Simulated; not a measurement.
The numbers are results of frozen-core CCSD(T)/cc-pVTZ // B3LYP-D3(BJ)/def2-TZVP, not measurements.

Input:
```yaml
crystal:
  periodic: [false, false, false]
  atoms:
    - { symbol: C, position_ang: [-0.958596, -0.12417, -0.576421] }
    - { symbol: C, position_ang: [-0.408388, -0.078567, 0.83735] }
    - { symbol: S, position_ang: [1.083999, 0.961672, 1.033601] }
    - { symbol: S, position_ang: [2.527756, -0.08603, -0.000785] }
    - { symbol: H, position_ang: [-1.20252, 0.876554, -0.935048] }
    - { symbol: H, position_ang: [-0.231552, -0.56661, -1.258731] }
    - { symbol: H, position_ang: [-1.864126, -0.734485, -0.612645] }
    - { symbol: H, position_ang: [-1.121396, 0.381149, 1.527398] }
    - { symbol: H, position_ang: [-0.177861, -1.075201, 1.213261] }
    - { symbol: H, position_ang: [2.352683, 0.44569, -1.22798] }
basis:
  gaussian: { orbitals: cc-pVTZ }
correlation:
  method: ccsd_t
```

Output:

```
Functional definition: HF
1191 factors; integrals over basis functions are off by at most 1.0e-3 eV
mean field evaluation 1: about -23789.8297 eV, gradient 2.7e1 eV
mean field evaluation 2: about -23790.1137 eV, gradient 2.7e1 eV
mean field evaluation 4: about -23792.4156 eV, gradient 3.4e0 eV
mean field evaluation 8: about -23792.4654 eV, gradient 2.2e-1 eV
mean field evaluation 16: about -23789.8296 eV, gradient 2.7e1 eV
mean field -23792.46569011 eV, -874.3569869991 hartree, gradient 2.2e-6 eV, S^2 0.000000; 0 other end points of the search recorded, 0 dependent functions left out
12 core orbitals not correlated
reference -23792.46569011 eV, -874.3569869991 hartree; 13, 13 occupied and 187, 187 virtual orbitals, 1191 factors
second order -19.27945136 eV of doubles, -0.00000000 eV of singles
cycle   1  -20.15731530 eV  change   -8.8e-1 eV  update   9.4e-2
cycle   2  -20.67243942 eV  change   -5.2e-1 eV  update   2.7e-2
cycle   3  -20.75192236 eV  change   -7.9e-2 eV  update   1.2e-2
cycle   4  -20.74733186 eV  change    4.6e-3 eV  update   2.9e-3
cycle   5  -20.74700658 eV  change    3.3e-4 eV  update   1.4e-3
cycle   6  -20.74692060 eV  change    8.6e-5 eV  update   4.8e-4
cycle   7  -20.74678959 eV  change    1.3e-4 eV  update   1.8e-4
cycle   8  -20.74682059 eV  change   -3.1e-5 eV  update   5.7e-5
cycle   9  -20.74682323 eV  change   -2.6e-6 eV  update   2.0e-5
perturbative correction -0.92011052 eV, -0.0338134378 hartree
Total energy: -23814.13262386 eV, -875.1532321279 hartree
```

Cost: about 3 core-minutes (a rough figure).
